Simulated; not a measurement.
Gas-phase electronic energies from the program, PBE0-D4/def2-TZVP geometries. CCSD(T)/CBS adds triple-zeta CCSD(T) − MP2 to the extrapolated MP2 energy (def2 sets, frozen cores). This one scheme is used for every species. Functionals use def2-TZVPP. B3LYP here is the variant with VWN-RPA as its local correlation; programs differ in this. Each species was taken in one conformer, which may not be the lowest.

Consider the ligand exchange at the Si–C bond: `C[SiH](O)CF` + `O[SiH](O)F` → `C[Si@H](O)O[Si@@H](O)F` + `CF`.

`C[SiH](O)CF`:

Z-matrix (Å, degrees):
```
C
Si 1 1.860
H 1 1.094 2 110.7
H 1 1.092 2 110.9 3 120.0
H 1 1.093 2 110.9 3 -119.6
O 2 1.649 1 112.4 3 -174.5
C 2 1.893 1 109.2 3 63.8
H 2 1.486 1 111.6 3 -56.0
H 6 0.959 2 117.1 1 -65.7
F 7 1.402 2 108.6 1 60.9
H 7 1.095 2 112.0 1 179.7
H 7 1.096 2 112.7 1 -58.6
```

`O[SiH](O)F`:

```xyz
7

O     0.452    0.319    1.242
Si   -0.275    0.177   -0.210
O     0.807   -0.377   -1.280
F    -1.505   -0.824   -0.042
H    -0.094    0.322    2.029
H    -0.815    1.435   -0.741
H     1.429   -1.050   -0.998
```

`C[Si@H](O)O[Si@@H](O)F`:

```xyz
14

C    -1.166   -0.735    1.679
Si   -0.744    0.585    0.461
O    -1.398    0.157   -1.003
O     0.883    0.687    0.286
Si    1.952    0.202   -0.840
O     1.312   -0.943   -1.797
F     2.346    1.484   -1.696
H    -0.677   -0.546    2.637
H    -0.832   -1.710    1.313
H    -2.244   -0.784    1.844
H    -1.248    1.926    0.846
H    -1.729    0.866   -1.557
H     3.180   -0.311   -0.224
H     0.363   -0.879   -1.948
```

`CF`:

Cartesian coordinates in Å:
```
C 0.023 -0.056 -0.004
F -0.498 1.214 0.085
H -0.782 -0.783 0.126
H 0.773 -0.190 0.779
H 0.484 -0.186 -0.986
```

```csv
level,ΔE (kJ/mol)
B3LYP-D4,-155.2
PBE0,-142.9
MP2/def2-TZVPP,-157.3
CCSD(T)/def2-TZVPP,-155.1
```

Q: What does CCSD(T)/CBS give? (Estimate.)

A: The calculation gave: -154.2 kJ/mol. The listed levels differ from it by -1.0, 11.3, -3.1, -0.9 kJ/mol.

Largest T1 diagnostic among the species: 0.012.

In def2-TZVPP, CCSD(T) changes the Hartree–Fock value by +11.5 kJ/mol (the triples alone add +1.1 kJ/mol) and MP2 changes it by +9.2 kJ/mol. The D4 term adds −6.8 kJ/mol with B3LYP and −4.1 kJ/mol with PBE0; it sums over pairs of atoms, weighted by their polarisabilities, and B3LYP, whose exchange is more repulsive, gets the larger term.

CCSD(T)/CBS has its own doubt, a few kJ/mol and more with outer-core shells, so smaller differences from it don't rank the levels.

Wall-clock times of runs on species here (5 to 14 atoms): PBE0-D4/def2-TZVPP single point (4 runs), 0.55 to 10 s each on 2 to 4 threads, plus one NVIDIA H100 GPU for one of the runs; B3LYP-D4/def2-TZVPP single point (4 runs), 0.8 to 10 s each on 2 to 4 threads, plus one NVIDIA H100 GPU for one of the runs; CCSD(T)/def2-TZVPP single point (4 runs), 1.5 s to 2.1 min each on 2 to 4 threads, plus one NVIDIA H100 GPU for 2 of the runs; PBE0-D4/def2-TZVP relaxation (4 runs), 4.2 s to 1.8 min each on 2 to 4 threads, plus one NVIDIA H100 GPU for one of the runs; PBE0-D4/def2-TZVP vibrational analysis (3 runs), 7.5 s to 2.9 min each on 2 to 4 threads. They ran on AMD EPYC 7R13 or Intel Xeon Platinum 8259CL (where recorded). Some hosts and some GPUs were shared, and the program was a development build.
